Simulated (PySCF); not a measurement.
C$_{2}$H$_{10}$BN, charge -1, doublet, at the geometry of the source list (a state made from the parent by changing its charge; the spin is typed, not shown lowest) (in this run its highest filled SCF level lies above zero, so its values depend strongly on the basis, on diffuse functions most of all); B3LYP-D4/6-31G run with PySCF.

Here is a job for PySCF.
```python
from pyscf import gto, scf, dft

mol = gto.Mole()
mol.atom = '''
    B     1.25460000    0.28220000    0.81690000
    H     1.84900000   -0.72330000    1.06550000
    H     1.76290000    0.91750000   -0.05490000
    H     1.03460000    0.93010000    1.79660000
    C    -0.10710000   -1.14110000   -0.83750000
    N    -0.21740000   -0.18940000    0.25800000
    C    -1.03850000    0.95350000   -0.11320000
    H    -1.08970000   -1.47870000   -1.18160000
    H     0.41760000   -0.66330000   -1.66360000
    H     0.47850000   -1.99910000   -0.51580000
    H    -0.63880000   -0.65320000    1.05850000
    H    -2.04080000    0.64840000   -0.42920000
    H    -0.55050000    1.48220000   -0.93080000
    H    -1.11440000    1.63410000    0.73130000
'''
mol.basis = '6-31g'
mol.charge = -1
mol.spin = 1
mol.verbose = 4
mol.build()

mf = dft.UKS(mol)
mf.xc = 'b3lyp'
mf.disp = 'd4'
mf.kernel()
```

What the program printed (banner, timings and long lists left out):

```
PySCF version 2.14.0

[INPUT] verbose = 4
[INPUT] num. atoms = 14
[INPUT] num. electrons = 35
[INPUT] charge = -1
[INPUT] spin (= nelec alpha-beta = 2S) = 1
[INPUT] symmetry False subgroup None
[INPUT] Mole.unit = angstrom
[INPUT] Symbol           X                Y                Z      unit          X                Y                Z       unit  Magmom
[INPUT]  1 B      1.254600000000   0.282200000000   0.816900000000 AA    2.370850395879   0.533280712352   1.543717271157 Bohr   0.0
[INPUT]  2 H      1.849000000000  -0.723300000000   1.065500000000 AA    3.494103604321  -1.366838905898   2.013503185724 Bohr   0.0
[INPUT]  3 H      1.762900000000   0.917500000000  -0.054900000000 AA    3.331398184996   1.733823719288  -0.103745964239 Bohr   0.0
[INPUT]  4 H      1.034600000000   0.930100000000   1.796600000000 AA    1.955110648475   1.757634268458   3.395081955394 Bohr   0.0
[INPUT]  5 C     -0.107100000000  -1.141100000000  -0.837500000000 AA   -0.202389667941  -2.156366480741  -1.582645629323 Bohr   0.0
[INPUT]  6 N     -0.217400000000  -0.189400000000   0.258000000000 AA   -0.410826459480  -0.357914127993   0.487549340138 Bohr   0.0
[INPUT]  7 C     -1.038500000000   0.953500000000  -0.113200000000 AA   -1.962480580361   1.801853859773  -0.213916997301 Bohr   0.0
[INPUT]  8 H     -1.089700000000  -1.478700000000  -1.181600000000 AA   -2.059234557939  -2.794338020394  -2.232900388786 Bohr   0.0
[INPUT]  9 H      0.417600000000  -0.663300000000  -1.663600000000 AA    0.789149629618  -1.253455338424  -3.143748380826 Bohr   0.0
[INPUT] 10 H      0.478500000000  -1.999100000000  -0.515800000000 AA    0.904233950604  -3.777751495618  -0.974720735051 Bohr   0.0
[INPUT] 11 H     -0.638800000000  -0.653200000000   1.058500000000 AA   -1.207157048372  -1.234369104566   2.000275102852 Bohr   0.0
[INPUT] 12 H     -2.040800000000   0.648400000000  -0.429200000000 AA   -3.856553075012   1.225298419168  -0.811070452663 Bohr   0.0
[INPUT] 13 H     -0.550500000000   1.482200000000  -0.930800000000 AA   -1.040294231573   2.800952061830  -1.758957076745 Bohr   0.0
[INPUT] 14 H     -1.114400000000   1.634100000000   0.731300000000 AA   -2.105910793215   3.088001460152   1.381956714894 Bohr   0.0

nuclear repulsion = 136.792257595923
number of shells = 40
number of NR pGTOs = 128
number of NR cGTOs = 56
basis = 6-31g
ecp = {}

******** <class 'pyscf.dft.uks.UKS'> ********
method = UKS
initial guess = minao
damping factor = 0
level_shift factor = 0
DIIS = <class 'pyscf.scf.diis.CDIIS'>
diis_start_cycle = 1
diis_space = 8
diis_damp = 0
SCF conv_tol = 1e-09
SCF conv_tol_grad = None
SCF max_cycles = 50
direct_scf = True
direct_scf_tol = 1e-13
number electrons alpha = 18  beta = 17
XC library pyscf.dft.libxc version 7.1.2
    S. Lehtola, C. Steigemann, M. J. T. Oliveira, and M. A. L. Marques,  SoftwareX 7, 1–5 (2018)
XC functionals = b3lyp
    P. J. Stephens, F. J. Devlin, C. F. Chabalowski, and M. J. Frisch,  J. Phys. Chem. 98, 11623 (1994)
radial grids:
    Treutler-Ahlrichs [JCP 102, 346 (1995); DOI:10.1063/1.469408] (M4) radial grids

becke partition: Becke, JCP 88, 2547 (1988); DOI:10.1063/1.454033
pruning grids: <function nwchem_prune>
grids dens level: 3
symmetrized grids: False
atomic radii adjust function: <function treutler_atomic_radii_adjust>
small_rho_cutoff = 0
Set gradient conv threshold to 3.16228e-05
tot grids = 154264
Calc dispersion correction with DFTD4.
Parameters: xc=b3lyp, atm=True
init E= -161.926805565312

cycle= 1 E= -161.575738675574  delta_E= 0.351  |g|= 0.353  |ddm|= 5.08
cycle= 2 E= -161.588744261317  delta_E= -0.013  |g|= 0.364  |ddm|= 4.12
cycle= 3 E= -161.6796407984  delta_E= -0.0909  |g|= 0.0416  |ddm|= 1.21
cycle= 4 E= -161.68037456398  delta_E= -0.000734  |g|= 0.0292  |ddm|= 0.353
cycle= 5 E= -161.680836929129  delta_E= -0.000462  |g|= 0.00633  |ddm|= 0.186
cycle= 6 E= -161.680866979371  delta_E= -3.01e-05  |g|= 0.00293  |ddm|= 0.0708
cycle= 7 E= -161.680876495058  delta_E= -9.52e-06  |g|= 0.000763  |ddm|= 0.0403
cycle= 8 E= -161.680877776175  delta_E= -1.28e-06  |g|= 0.000127  |ddm|= 0.0264
cycle= 9 E= -161.680877810991  delta_E= -3.48e-08  |g|= 8.22e-05  |ddm|= 0.00437
cycle= 10 E= -161.680877819914  delta_E= -8.92e-09  |g|= 1.12e-05  |ddm|= 0.00177
cycle= 11 E= -161.68087782014  delta_E= -2.26e-10  |g|= 4.63e-06  |ddm|= 0.000335
Extra cycle  E= -161.680877820147  delta_E= -7.28e-12  |g|= 4.89e-06  |ddm|= 6.99e-05
converged SCF energy = -161.680877820147  <S^2> = 0.75079626  2S+1 = 2.0007961
```
